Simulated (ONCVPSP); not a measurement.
## Building the ONCV potential for copper (Cu) (PBE, scalar-relativistic).

```
Element                 : copper
Generator               : ONCVPSP 4.0.1
Type                    : optimised norm-conserving Vanderbilt (ONCV)
Functional              : PBE
Relativity              : scalar-relativistic
Frozen core             : [Ar]
Valence charge          : 11
Reference configuration : 3d10 (charge +1)
Partial waves           : s scattering state at 0.15 Ha: rc 1.20 bohr, ncon 3, nbas 7, qcut 6.4 1/bohr, 2 projectors, debl 3.2 Ha; p scattering state at 0.14 Ha: rc 1.25 bohr, ncon 3, nbas 6, qcut 6.3 1/bohr, 2 projectors, debl 0.5 Ha; 3d: rc 1.40 bohr, ncon 3, nbas 8, qcut 10 1/bohr, 2 projectors, debl 2.1 Ha
Local potential         : polynomial inside 0.85 bohr (lpopt 5, dvloc0 0 Ha)
Core correction         : none
```

All-electron outer shells of the reference configuration (PBE, scalar-relativistic, ld1.x):

```csv
shell,level (eV),outermost node (bohr),outermost maximum (bohr)
3d,-13.66,–,0.60
```

Question: Does this generation succeed?

Answer: No. ONCVPSP 4.0.1 stopped with "ERROR pspot: first pseudo wave function has node, program will stop": the optimised pseudo-wave of the first projector has a node, so the radial equation cannot be inverted for a potential. It happened in the s channel.

Time and hardware: the ONCVPSP run behind this lasted 0.31 s of wall time on one thread (processor not recorded).
